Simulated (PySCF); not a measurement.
Al(Cl)2(Me)(OMe2) (C3H9AlCl2O), SMILES O(C)C.[Al]([Cl])([Cl])[CH3] (of its parts, which are bonded in the computed structure), neutral, multiplicity 1.

The structure is a stationary point at PBE-D3(BJ)/def2-SVP.

All values below come from TDA-PBE0/def2-SVPD run with PySCF.

Vertical excitations. Isolated molecule, no solvent. State labels are in the subgroup Cs.

| state | symmetry | energy (eV) | λ (nm) | f | main pairs |
|---|---|---|---|---|---|
| S1 | A' | 6.96 | 178 | 0.093 | HOMO→LUMO 97 % |
| S2 | A" | 7.35 | 169 | 0.028 | HOMO−1→LUMO 91 % |
| S3 | A' | 7.52 | 165 | 0.011 | HOMO→LUMO+2 48 %, HOMO→LUMO+1 45 % |
| S4 | A" | 7.55 | 164 | 0.002 | HOMO−2→LUMO 89 % |
| S5 | A' | 7.74 | 160 | 0.114 | HOMO→LUMO+1 52 %, HOMO→LUMO+2 40 % |
| S6 | A' | 7.88 | 157 | 0.096 | HOMO−3→LUMO 87 % |
| T1 | A' | 6.69 | 185 | 0 | HOMO→LUMO 83 % |
| T2 | A" | 7.20 | 172 | 0 | HOMO−1→LUMO 78 % |
Triplets are in the Tamm–Dancoff approximation.
